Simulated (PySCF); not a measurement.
Isomers of C3H5FSSi. Level of theory: TDDFT PBE0/def2-SVPD, vertical, gas phase, core orbitals frozen in the response in PySCF 2.14.0, density-fitted response routines. Geometries: GFN2-xTB; one conformer of each isolated species. Triplets are in the Tamm–Dancoff approximation.

A. `FCC1=C[SiH2]S1`
B. `C=C1[SiH2][C@H](F)S1`
C. `C#C[Si@@H](F)SC`
D. `F[C@@H]1[SiH2]C=CS1`

Lowest singlet levels (six at most, fewer where fewer were computed) with oscillator strengths:

1. 253 nm (f 0.074); 237 nm (f 0.025); 210 nm (f 0.008); 200 nm (f 0.000); 195 nm (f 0.002); 187 nm (f 0.013); T1 3.50 eV
2. 286 nm (f 0.001); 237 nm (f 0.135); 211 nm (f 0.004); 205 nm (f 0.006); 201 nm (f 0.003); 199 nm (f 0.001); T1 3.50 eV
3. 241 nm (f 0.009); 225 nm (f 0.043); 208 nm (f 0.001); 203 nm (f 0.002); 195 nm (f 0.008); 195 nm (f 0.004); T1 4.74 eV
4. 286 nm (f 0.006); 256 nm (f 0.057); 246 nm (f 0.001); 213 nm (f 0.005); 193 nm (f 0.000); 191 nm (f 0.009); T1 3.52 eV

Problem. Match each spectrum to its molecule.

Solution. 1 = D, 2 = B, 3 = C, 4 = A.
- A: S1 at 4.34 eV, HOMO→LUMO (98%); Löwdin shares by element: HOMO sulfur 53%, carbon 39% or more, silicon 5%; LUMO silicon 45%, hydrogen 21% or more, sulfur 19% (atoms not listed hold the other 15%); HOMO -6.49 and LUMO -0.83 eV; point group Cs, 1 of its 6 listed states under f = 0.0005.
- B: S1 at 4.34 eV, HOMO→LUMO (96%); Löwdin shares by element: HOMO sulfur 46%, carbon 45%; LUMO silicon 26%, sulfur 25%, carbon 25% or more (atoms not listed hold the other 24%); HOMO -6.68 and LUMO -0.95 eV.
- C: S1 at 5.14 eV, HOMO→LUMO (85%), HOMO→LUMO+1 (8%); Löwdin shares by element: HOMO sulfur 71%, carbon 10% or more, silicon 6%; LUMO carbon 43% or more, silicon 24%, sulfur 10% (atoms not listed hold the other 22%); HOMO -7.19 and LUMO -0.82 eV.
- D: S1 at 4.89 eV, HOMO→LUMO (88%), HOMO→LUMO+1 (8%); Löwdin shares by element: HOMO sulfur 46%, carbon 40% or more; LUMO carbon 58% or more, silicon 12%, sulfur 9% (atoms not listed hold the other 21%); HOMO -6.67 and LUMO -0.80 eV.
A and B have S1 within 0.01 eV of each other; their strongest listed levels stand at 4.85 eV (f 0.057) and 5.22 eV (f 0.135).

Run times: 4 timed runs behind this (TDDFT PBE0/def2-SVPD; inputs of 11 atoms) took 34 to 41 s of wall time each, on one thread of Arm Neoverse N1. The hosts were shared with other jobs.
